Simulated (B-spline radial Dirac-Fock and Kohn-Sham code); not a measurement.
**How the binding energies of Fr²⁴⁺ add up**

System: francium as Fr²⁴⁺ in the configuration 1s2 2s2 2p6 3s2 3p6 3d10 4s2 4p6 4d10 4f14 5s2 5p1; nuclear rms radius 5.6951 fm (A = 223).

These are calculated numbers from a B-spline atomic structure program; the model is multi-electron Dirac-Fock with separately optimised hole states, Breit and Lamb-shift corrections added in first order. Correlation and solid-state effects are left out. Energies are counted from the vacuum level.

All terms are in eV, carry their sign (relaxation lowers the binding energy) and add up to the binding energy; ⟨r⟩ is the mean radius of the orbital in the initial state.

```
  subshell  −ε (Koopmans)  relaxation    Gaunt  retardation  self-energy  vacuum polarisation  binding energy  ⟨r⟩ (bohr)
    K (1s)       102460.8      -86.14  -436.77        41.58      -273.19                63.04        101769.4       0.015
   L1 (2s)        19402.4      -47.00   -51.68         3.92       -43.06                 9.48         19274.1       0.061
L2 (2p1/2)        18669.2      -52.27   -87.65         8.75        -2.67                 0.88         18536.3       0.050
L3 (2p3/2)        15754.4      -47.35   -57.16        13.16        -3.81                -0.30         15659.0       0.060
   M1 (3s)         5310.3      -22.09   -10.22         0.78       -10.11                 2.19          5270.8       0.159
M2 (3p1/2)         4979.2      -23.46   -17.36         1.49        -0.87                 0.22          4939.3       0.150
M3 (3p3/2)         4308.9      -20.85   -10.98         2.66        -1.00                -0.09          4278.6       0.168
M4 (3d3/2)         3780.9      -24.09    -7.96         0.80         0.66                -0.10          3750.2       0.145
M5 (3d5/2)         3642.2      -23.20    -5.64         0.87         0.30                -0.10          3614.4       0.150
   N1 (4s)         1762.6       -5.50    -2.56         0.23        -2.65                 0.58          1752.7       0.348
N2 (4p1/2)         1614.1       -5.64    -4.24         0.38        -0.19                 0.05          1604.5       0.348
N3 (4p3/2)         1440.2       -4.50    -2.54         0.68        -0.22                -0.03          1433.6       0.380
N4 (4d3/2)         1201.6       -4.72    -1.53         0.16         0.19                -0.03          1195.7       0.379
N5 (4d5/2)         1168.7       -4.37    -0.99         0.18         0.10                -0.03          1163.6       0.389
N6 (4f5/2)          856.5       -4.93    -0.22        -0.01         0.15                -0.02           851.5       0.379
N7 (4f7/2)          848.4       -4.74     0.03        -0.01         0.12                -0.02           843.8       0.384
   O1 (5s)          761.7       -0.52    -0.77         0.07        -0.76                 0.17           759.9       0.694
 O2,3 (5p)          675.3       -0.39    -0.90         0.18        -0.05                 0.00           674.2       0.765
```

For the deepest level, K (1s), the Breit terms make up -0.388 % of the binding energy, QED -0.206 % and orbital relaxation -0.085 %.

Going to the tabulated ground configuration of the next ion removes an electron from O2,3 (5p), computed at 674.2 eV. NIST lists 720 ± 40 eV as the ionisation energy of this species (theoretical), +45.83 eV from the computed value. Where a p, d or f shell is open in either ion the computed value averages over both j values and all terms, while the table refers to the lowest levels; that difference holds spin-orbit splitting (largest in heavy or highly charged ions), term energies where several electrons share open shells, and correlation, and it can reach 10 % or more.
